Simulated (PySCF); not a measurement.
Al(H)2(OH)(OH2) (AlH5O2), SMILES O.[OH][AlH2] (of its parts, which are bonded in the computed structure), neutral, multiplicity 1. Atoms are numbered in the order given.

```xyz
8

Al     0.6262    -0.3892    -0.1367
H      1.1987    -1.0882     1.1778
H      1.5962    -0.0014    -1.3348
O     -1.0392    -0.7095    -0.5368
H     -1.3260    -1.0531    -1.3826
O     -0.0444     1.3008     0.6856
H     -0.9848     1.1338     0.4791
H      0.0442     1.3378     1.6472
```
Charge 0, spin multiplicity 1.

Geometry: r2SCAN-D4/def2-TZVP.

Level of theory: B3LYP/def2-TZVPD (PySCF).

ESP charges are fitted to the potential on shells at 1.4 to 2.0 van der Waals radii. Atomic charges (e):

```tsv
atom	IAO	ESP fit	meta-Löwdin
Al1	0.87	0.90	0.70
H2	-0.27	-0.33	-0.21
H3	-0.26	-0.32	-0.19
O4	-0.88	-0.87	-0.83
H5	0.36	0.41	0.34
O6	-0.62	-0.62	-0.57
H7	0.40	0.41	0.38
H8	0.40	0.42	0.38
```
